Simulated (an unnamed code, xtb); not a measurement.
**C6H9NS: which of two isomers lies lower**

Structure a is `CCc1csc(C)n1`, a singlet and structure b is `Cc1ccc(CN)s1`, a singlet. Both are isolated molecules in the gas phase, relaxed with r2SCAN-D4/def2-SVP; the shapes shown needn't be the lowest conformers.

a (Å):

```json
{"atom": "C", "x (Å)": "0.3733", "y (Å)": "2.7128", "z (Å)": "2.8442"}
{"atom": "C", "x (Å)": "0.4327", "y (Å)": "2.9328", "z (Å)": "1.3322"}
{"atom": "C", "x (Å)": "0.8717", "y (Å)": "1.7048", "z (Å)": "0.5912"}
{"atom": "C", "x (Å)": "1.9904", "y (Å)": "1.5924", "z (Å)": "-0.2019"}
{"atom": "C", "x (Å)": "0.6343", "y (Å)": "-0.4305", "z (Å)": "0.0143"}
{"atom": "C", "x (Å)": "0.0517", "y (Å)": "-1.8014", "z (Å)": "-0.0683"}
{"atom": "N", "x (Å)": "0.1263", "y (Å)": "0.5541", "z (Å)": "0.6998"}
{"atom": "S", "x (Å)": "2.1109", "y (Å)": "-0.0070", "z (Å)": "-0.8398"}
{"atom": "H", "x (Å)": "-0.2922", "y (Å)": "1.8682", "z (Å)": "3.0782"}
{"atom": "H", "x (Å)": "-0.0055", "y (Å)": "3.6080", "z (Å)": "3.3614"}
{"atom": "H", "x (Å)": "1.3705", "y (Å)": "2.4780", "z (Å)": "3.2492"}
{"atom": "H", "x (Å)": "1.1103", "y (Å)": "3.7661", "z (Å)": "1.0848"}
{"atom": "H", "x (Å)": "-0.5697", "y (Å)": "3.2185", "z (Å)": "0.9654"}
{"atom": "H", "x (Å)": "2.7311", "y (Å)": "2.3559", "z (Å)": "-0.4389"}
{"atom": "H", "x (Å)": "-0.8649", "y (Å)": "-1.8235", "z (Å)": "0.5357"}
{"atom": "H", "x (Å)": "0.7490", "y (Å)": "-2.5630", "z (Å)": "0.3162"}
{"atom": "H", "x (Å)": "-0.1991", "y (Å)": "-2.0748", "z (Å)": "-1.1057"}
```

b (Å):

```xyz
17

C    -1.0924   -2.2297   -0.2378
C    -0.3606   -0.9350   -0.1023
C     0.5859   -0.5719    0.8296
C     1.0825    0.7526    0.6508
C     0.5232    1.4095   -0.4225
C     0.7245    2.8324   -0.8683
N    -0.3429    3.7691   -0.5219
S    -0.6325    0.3743   -1.2173
H    -0.7769   -2.9183    0.5595
H    -0.8915   -2.7186   -1.2057
H    -2.1843   -2.0981   -0.1585
H     0.9154   -1.2485    1.6223
H     1.8369    1.2158    1.2926
H     1.6666    3.1898   -0.4184
H     0.8732    2.8723   -1.9614
H    -1.2128    3.4632   -0.9613
H    -0.5199    3.7085    0.4824
```

Runs give these differences E(b) − E(a): GFN2-xTB +19.9 kcal/mol; HF/STO-3G +17.9 kcal/mol (at GFN2-xTB geometries); r2SCAN-D4/def2-SVP//GFN2-xTB +10.8 kcal/mol.

Task: Estimate E(b) − E(a) at the level CCSD(T)/def2-SVP + ΔMP2/def2-TZVPP.

Result: Calculated at CCSD(T)/def2-SVP + ΔMP2/def2-TZVPP: E(b) − E(a) = +8.6 kcal/mol, so structure a lies lower.

How the difference moves with the method:

```tsv
level	geometry	E(b) − E(a) (kcal/mol)	departure from the last row (kcal/mol)	job, with rough time for the two
GFN2-xTB	GFN2-xTB	+19.9	+11.3	optimisation
HF/STO-3G	GFN2-xTB	+17.9	+9.4	single point, 0.52 s
r2SCAN-D4/def2-SVP//GFN2-xTB	GFN2-xTB	+10.8	+2.2	single point, 5.4 s
r2SCAN-D4/def2-SVP	r2SCAN-D4/def2-SVP	+11.1	+2.6	optimisation, 78 s
HF/def2-SVP	r2SCAN-D4/def2-SVP	+10.0	+1.4	part of the CCSD(T) run
MP2/def2-SVP	r2SCAN-D4/def2-SVP	+11.1	+2.5	part of the CCSD(T) run
CCSD(T)/def2-SVP	r2SCAN-D4/def2-SVP	+11.8	+3.2	single point
CCSD(T)/def2-SVP + ΔMP2/def2-TZVPP	r2SCAN-D4/def2-SVP	+8.6		single point, 2.7 min
```

As drawn, b has 2 C∷C, 1 C–N, 2 N–H in place of 1 C–C, 2 C∷N, 2 C–H (∷ is an aromatic bond).

None of the levels shown reverses the order. The largest departure from CCSD(T)/def2-SVP + ΔMP2/def2-TZVPP is that of GFN2-xTB, 11.3 kcal/mol. The last row adds to CCSD(T) the change of the MP2 difference between the two basis sets, here −3.2 kcal/mol, a large step that makes the value less sure.

With thermal terms from frequencies at re-optimised GFN2-xTB minima (ideal gas, soft modes damped towards free rotors, one conformer each, 298.15 K, 1 atm): the zero-point term adds +0.1 kcal/mol; ΔH is +8.7 and ΔG +8.8 kcal/mol.

The correlated steps freeze 12 core orbitals. Run with the unnamed code, xtb 6.7.1; the last row on 4 threads of Arm Neoverse V1 on a shared host.
